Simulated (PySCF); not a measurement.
**CfB: energy against distance**

Set-up: basis Cf cc-pVDZ-X2C, B cc-pVDZ-DK; spin-free X2C with a Gaussian nucleus; PySCF 2.14. Energies in eV from Cf (5f10 7s2) + B in their ground configurations at the same level. State: Ms = 1.5 determinant of mixed spin, about 10.0 electrons in the 5f shell (Mulliken), real f orbitals that mix terms.

All columns are PBE0. A positive dipole means Cf(−)B(+).

```tsv
R (Å)	E (eV)	μ (D)	Mulliken charge on Cf (basis-dependent)	HOMO (eV)	LUMO (eV)	Mayer bond order	⟨S²⟩
2.295	-0.516	-2.51	0.23	-4.40	-2.72	1.50	5.24
2.402	-0.692	-2.71	0.23	-4.43	-2.55	1.38	5.22
2.509	-0.794	-2.92	0.23	-4.48	-2.40	1.29	5.20
2.589	-0.830	-3.07	0.23	-4.52	-2.30	1.24	5.18
2.669	-0.839	-3.20	0.24	-4.56	-2.22	1.19	5.16
2.749	-0.828	-3.30	0.24	-4.54	-2.14	1.14	5.14
2.856	-0.792	-3.39	0.24	-4.47	-2.08	1.07	5.10
2.989	-0.724	-3.43	0.24	-4.42	-2.12	0.99	5.04
3.149	-0.629	-3.38	0.23	-4.42	-2.16	0.88	4.97
3.363	-0.504	-3.17	0.20	-4.47	-2.19	0.73	4.89
```

A fit through these points gives, at Re = 2.663 Å, μ = -3.19 D and dμ/dR = -1.47 D/Å; the reduced mass is 10.55 u.

Q: How strong is the fundamental in the double-harmonic approximation, I = 42.26·(dμ/dR)²/μred km/mol?

A: I = 42.26·(-1.47)²/10.55 = 8.66 km/mol at PBE0.

Spin–orbit coupling is left out, which matters for elements this heavy, above all for dissociation energies. With d or f electrons several states lie close, and the lowest PBE0 determinant need not be the measured ground state.
